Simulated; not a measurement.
All-electron atom: the mendelevium ion Md61+ in [Kr] 4d4. Method: non-relativistic Kohn-Sham, PBE, spin-polarised, spherical densities, point nucleus; open shells are filled with parallel spins first (spin-orbit coupling, left out, can overturn this in heavy ions); relativity is left out, which matters for an element this heavy; computed with a radial shooting solver on a logarithmic mesh with Libxc functionals.

Unscreened Slater integrals over Kohn-Sham orbitals (hartree). They are taken over the spin-up orbitals. Empty in this configuration: 5s.

\begin{tabular}{lr}
integral & value \\ \hline
F0(4d,4d) & 3.2693 \\
F2(4d,4d) & 1.6671 \\
F4(4d,4d) & 1.1396 \\
F0(4d,4p) & 3.1796 \\
F2(4d,4p) & 1.6180 \\
G1(4d,4p) & 1.9262 \\
G3(4d,4p) & 1.2571 \\
F0(4d,4s) & 3.1462 \\
G2(4d,4s) & 1.4503 \\
F0(4d,3d) & 4.1557 \\
F2(4d,3d) & 1.2826 \\
F4(4d,3d) & 0.65339 \\
G0(4d,3d) & 0.39375 \\
G2(4d,3d) & 0.51543 \\
G4(4d,3d) & 0.41149 \\
F0(4d,5s) & 2.2030 \\
G2(4d,5s) & 0.22207 \\
F0(4p,4p) & 3.1106 \\
F2(4p,4p) & 1.6189 \\
F0(4p,4s) & 3.0802 \\
G1(4p,4s) & 2.0572 \\
F0(4p,3d) & 3.9499 \\
F2(4p,3d) & 1.1348 \\
G1(4p,3d) & 0.36394 \\
G3(4p,3d) & 0.36907 \\
F0(4p,5s) & 2.1791 \\
G1(4p,5s) & 0.22603 \\
F0(4s,4s) & 3.0534 \\
F0(4s,3d) & 3.8691 \\
G2(4s,3d) & 0.34058 \\
F0(4s,5s) & 2.1692 \\
G0(4s,5s) & 0.16741 \\
F0(3d,3d) & 7.3178 \\
F2(3d,3d) & 3.7878 \\
F4(3d,3d) & 2.4512 \\
F0(3d,5s) & 2.4898 \\
G2(3d,5s) & 0.12483 \\
F0(5s,5s) & 1.8348 \\
\end{tabular}

Derived for the open shells (J is the average intra-shell exchange parameter used in DFT+U). 4d: Racah B = F2/49 - 5 F4/441 = 0.02110 hartree, C = 35 F4/441 = 0.09044 hartree, C/B = 4.29, F4/F2 = 0.684, J = (F2 + F4)/14 = 0.2005 hartree.

Run time: the calculation behind this took 0.16 s of wall time on one thread (processor not recorded).
